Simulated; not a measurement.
The numbers below are computed, except where a source is named.
Species: the berkelium ion Bk+. Configuration: [Rn] 5f(up 5.5, down 3.5) 7s(up 0.5, down 0.5) (fractional occupations, a model configuration).

Level of theory: scalar-relativistic Kohn-Sham, r2SCAN, spin-polarised, spherical densities, finite nucleus; meta-GGA in the generalised Kohn-Sham scheme; Fermi nuclear charge, rms radius 5.82 fm (estimated from 0.836 A^(1/3) + 0.57 fm) (a radial shooting solver on a logarithmic mesh with Libxc functionals).

Energy parts (hartree):
total: -32051.6769
kinetic: 38549.0731
electron-nucleus: -81900.9222
Hartree: 11820.1000
exchange-correlation: -519.9278

Orbitals (lengths in bohr, moments of r in powers of bohr):
orbital  occ.  eigenvalue (hartree)   <1/r>       <r^4>
1s up       1             -4858.569   135.3   1.472e-07
1s down     1             -4858.569   135.3   1.472e-07
2s up       1             -928.9534   31.95  0.00001960
2s down     1             -928.9535   31.95  0.00001960
2p up       3             -756.8390   25.86  0.00001889
2p down     3             -756.8389   25.86  0.00001889
3s up       1             -239.2565   11.73   0.0006881
3s down     1             -239.2436   11.73   0.0006881
3p up       3             -191.9216   10.03   0.0008570
3p down     3             -191.9080   10.03   0.0008569
3d up       5             -153.9912   9.234   0.0006683
3d down     5             -153.9808   9.234   0.0006682
4s up       1             -63.30053   5.128     0.01350
4s down     1             -63.29466   5.127     0.01351
4p up       3             -47.82312   4.455     0.01924
4p down     3             -47.81957   4.454     0.01924
4d up       5             -33.31006   4.019     0.02386
4d down     5             -33.30551   4.018     0.02385
4f up       7             -18.38174   3.676     0.02535
4f down     7             -18.37135   3.676     0.02532
5s up       1             -14.58082   2.339      0.2313
5s down     1             -14.54518   2.343      0.2302
5p up       3              -9.70551   2.005      0.3856
5p down     3              -9.65569   2.009      0.3838
5d up       5              -4.81763   1.681      0.7595
5d down     5              -4.75759   1.684      0.7588
5f up     5.5              -0.39429   1.106       8.344
5f down   3.5              -0.33982   1.092       9.880
6s up       1              -2.30614  0.9945       5.700
6s down     1              -2.25897  0.9881       5.841
6p up       3              -1.15892  0.7728       15.07
6p down     3              -1.12846  0.7653       15.66
7s up     0.5              -0.33436  0.3388       342.3
7s down   0.5              -0.32917  0.3343       360.0

The highest occupied level is 7s down at -8.957 eV. Summed over all electrons, <r^2> = 70.79 bohr^2, which gives a Langevin (diamagnetic) susceptibility term of -56.1 x 10^-6 cm^3/mol. The spin density at the nucleus is -0.54 e/bohr^3 (1s 0.05, 2s -0.61, 3s -11.83, 4s 15.36, 5s -47.04, 6s 39.57, 7s 3.97). The density falls to 0.001 e/bohr^3 at r = 4.48 bohr.

Time and hardware: the calculation behind this took 0.44 s of wall time on one thread (processor not recorded).
